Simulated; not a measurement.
Reactions of AlClFHO (`[OH][Al]([F])[Cl]`).

Computed with an electronic-structure code on PBE0-D4/def2-TZVP structures; ΔE is electronic, products minus reactants. CCSD(T)/CBS is the MP2 limit (def2-TZVPP, def2-QZVPP) plus CCSD(T) − MP2 in def2-TZVPP, frozen cores. This one scheme is used for every species, atoms too. DFT in def2-TZVPP. No spin–orbit coupling; open shells (•) take unrestricted orbitals. Spin–orbit coupling would lower the free atoms: a little for Cl. Each species was taken in one conformer, which may not be the lowest.

```json
{"reaction": "`[OH][Al]([F])[Cl]` + Cl• → `[O][Al]([F])[Cl]`• + HCl", "PBE0-D4 (eV)": "0.90", "ωB97M-V (eV)": "0.93", "r2SCAN-D4 (eV)": "0.85", "PBE-D4 (eV)": "0.88", "CCSD(T)/CBS(def2) (eV)": "1.03"}
{"reaction": "`[OH][Al]([F])[Cl]` + `C[SiH3]` → `C[SiH2][Al]([F])[Cl]` + H₂O", "PBE0-D4 (eV)": "1.11", "ωB97M-V (eV)": "1.33", "r2SCAN-D4 (eV)": "1.30", "PBE-D4 (eV)": "1.06", "CCSD(T)/CBS(def2) (eV)": "1.27"}
{"reaction": "`[OH][Al]([F])[Cl]` + silanol → `[OH][Al]([F])[O][SiH3]` + HCl", "PBE0-D4 (eV)": "0.08", "ωB97M-V (eV)": "0.04", "r2SCAN-D4 (eV)": "0.05", "PBE-D4 (eV)": "0.09", "CCSD(T)/CBS(def2) (eV)": "0.01"}
{"reaction": "`[OH][Al]([F])[Cl]` + H–F → `[OH][Al]([F])[F]` + HCl", "PBE0-D4 (eV)": "-0.14", "ωB97M-V (eV)": "-0.21", "r2SCAN-D4 (eV)": "-0.20", "PBE-D4 (eV)": "-0.17", "CCSD(T)/CBS(def2) (eV)": "-0.20"}
{"reaction": "`[OH][Al]([F])[Cl]` + CH₃NH₂ → `C[NH][Al]([F])[Cl]` + H₂O", "PBE0-D4 (eV)": "0.39", "ωB97M-V (eV)": "0.42", "r2SCAN-D4 (eV)": "0.43", "PBE-D4 (eV)": "0.38", "CCSD(T)/CBS(def2) (eV)": "0.39"}
{"reaction": "`[OH][Al]([F])[Cl]` + CH₃SH → `C[S][Al]([F])[Cl]` + H₂O", "PBE0-D4 (eV)": "0.20", "ωB97M-V (eV)": "0.30", "r2SCAN-D4 (eV)": "0.28", "PBE-D4 (eV)": "0.19", "CCSD(T)/CBS(def2) (eV)": "0.26"}
{"reaction": "`[OH][Al]([F])[Cl]` + NH₃ → `[NH2][Al]([F])[Cl]` + H₂O", "PBE0-D4 (eV)": "0.38", "ωB97M-V (eV)": "0.40", "r2SCAN-D4 (eV)": "0.42", "PBE-D4 (eV)": "0.39", "CCSD(T)/CBS(def2) (eV)": "0.39"}
```

Largest T1 diagnostic: 0.013, for `[O][Al]([F])[Cl]`•.

Wall times of runs on species here (2 to 10 atoms): PBE0-D4/def2-TZVPP single point (16 runs), 0.15 to 15 s each; r2SCAN-D4/def2-TZVPP single point (16 runs), 0.45 to 10 s each; B97M-V/def2-TZVPP single point (15 runs), 0.45 to 14 s each; wB97M-V/def2-TZVPP single point (16 runs), 0.55 to 26 s each; PBE0-D4/def2-TZVP relaxation (16 runs), 0.65 s to 4.9 min each; PBE0-D4/def2-TZVP vibrational analysis (15 runs), 0.8 s to 2.6 min each. They ran on 2 to 4 threads of various AMD EPYC, Arm Neoverse and Intel Xeon processors (where recorded). Some hosts were shared, and the program was a development build.
